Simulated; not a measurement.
All-electron atom: the rhodium ion Rh3+ in [Kr] 4d6.

Calculated with a radial shooting solver on a logarithmic mesh with Libxc functionals: scalar-relativistic Kohn-Sham, BLYP, spin-polarised, spherical densities, point nucleus; open shells are filled with parallel spins first (spin-orbit coupling, left out, can overturn this in heavy ions).

Energy parts (eV):
total: -130141.445
kinetic: 134793.118
electron-nucleus: -312603.184
Hartree: 51425.529
exchange-correlation: -3756.908

Orbitals (lengths in bohr, moments of r in powers of bohr; r(max) is where P^2 peaks; r(90%) holds 90 % of the orbital's charge):
[
 {"orbital": "1s down", "occ.": "1", "eigenvalue (eV)": "-23079.57", "r(max)": "0.02117", "<r^4>": "5.365e-06", "r(90%)": "0.0585"},
 {"orbital": "1s up", "occ.": "1", "eigenvalue (eV)": "-23079.56", "r(max)": "0.02117", "<r^4>": "5.365e-06", "r(90%)": "0.0585"},
 {"orbital": "2s up", "occ.": "1", "eigenvalue (eV)": "-3377.753", "r(max)": "0.1198", "<r^4>": "0.0009691", "r(90%)": "0.219"},
 {"orbital": "2s down", "occ.": "1", "eigenvalue (eV)": "-3377.048", "r(max)": "0.1198", "<r^4>": "0.0009689", "r(90%)": "0.219"},
 {"orbital": "2p up", "occ.": "3", "eigenvalue (eV)": "-3031.205", "r(max)": "0.09575", "<r^4>": "0.0006942", "r(90%)": "0.201"},
 {"orbital": "2p down", "occ.": "3", "eigenvalue (eV)": "-3030.670", "r(max)": "0.09574", "<r^4>": "0.0006939", "r(90%)": "0.201"},
 {"orbital": "3s up", "occ.": "1", "eigenvalue (eV)": "-633.3917", "r(max)": "0.3514", "<r^4>": "0.04701", "r(90%)": "0.576"},
 {"orbital": "3s down", "occ.": "1", "eigenvalue (eV)": "-633.0264", "r(max)": "0.3515", "<r^4>": "0.04693", "r(90%)": "0.576"},
 {"orbital": "3p up", "occ.": "3", "eigenvalue (eV)": "-519.5514", "r(max)": "0.3446", "<r^4>": "0.05085", "r(90%)": "0.589"},
 {"orbital": "3p down", "occ.": "3", "eigenvalue (eV)": "-519.1367", "r(max)": "0.3447", "<r^4>": "0.05071", "r(90%)": "0.588"},
 {"orbital": "3d up", "occ.": "5", "eigenvalue (eV)": "-337.5339", "r(max)": "0.2911", "<r^4>": "0.05104", "r(90%)": "0.588"},
 {"orbital": "3d down", "occ.": "5", "eigenvalue (eV)": "-336.8926", "r(max)": "0.2913", "<r^4>": "0.05079", "r(90%)": "0.588"},
 {"orbital": "4s up", "occ.": "1", "eigenvalue (eV)": "-119.5858", "r(max)": "0.8801", "<r^4>": "1.716", "r(90%)": "1.41"},
 {"orbital": "4s down", "occ.": "1", "eigenvalue (eV)": "-116.5411", "r(max)": "0.8770", "<r^4>": "1.707", "r(90%)": "1.41"},
 {"orbital": "4p up", "occ.": "3", "eigenvalue (eV)": "-87.1555", "r(max)": "0.9406", "<r^4>": "2.600", "r(90%)": "1.57"},
 {"orbital": "4p down", "occ.": "3", "eigenvalue (eV)": "-83.9955", "r(max)": "0.9373", "<r^4>": "2.619", "r(90%)": "1.57"},
 {"orbital": "4d up", "occ.": "5", "eigenvalue (eV)": "-40.5936", "r(max)": "1.110", "<r^4>": "8.455", "r(90%)": "2.11"},
 {"orbital": "4d down", "occ.": "1", "eigenvalue (eV)": "-37.5790", "r(max)": "1.110", "<r^4>": "9.450", "r(90%)": "2.17"},
 {"orbital": "5s up", "occ.": "0", "eigenvalue (eV)": "-30.3823", "r(max)": "2.208", "<r^4>": "63.70", "r(90%)": "3.49"},
 {"orbital": "5s down", "occ.": "0", "eigenvalue (eV)": "-29.1508", "r(max)": "2.259", "<r^4>": "70.71", "r(90%)": "3.58"},
 {"orbital": "5p up", "occ.": "0", "eigenvalue (eV)": "-23.1693", "r(max)": "2.556", "<r^4>": "117.1", "r(90%)": "4.07"},
 {"orbital": "5p down", "occ.": "0", "eigenvalue (eV)": "-22.3517", "r(max)": "2.628", "<r^4>": "130.1", "r(90%)": "4.17"}
]

The highest occupied level is 4d down at -37.579 eV. The density falls to 0.001 e/bohr^3 at r = 3.18 bohr. For comparison, the ionisation energy in NIST's Atomic Spectra Database is 42 eV (theoretical). In exact Kohn-Sham theory the highest level is minus the ionisation energy, but local and semilocal functionals leave it too shallow, through self-interaction and a potential that decays too fast; potentials with the right tail come closer. Summed over all electrons, <r^2> = 26.35 bohr^2, which gives a Langevin (diamagnetic) susceptibility term of -20.9 x 10^-6 cm^3/mol. Spin moment in Bohr magnetons: 4.

Time and hardware: the run behind this took 0.22 s on one thread (processor not recorded).
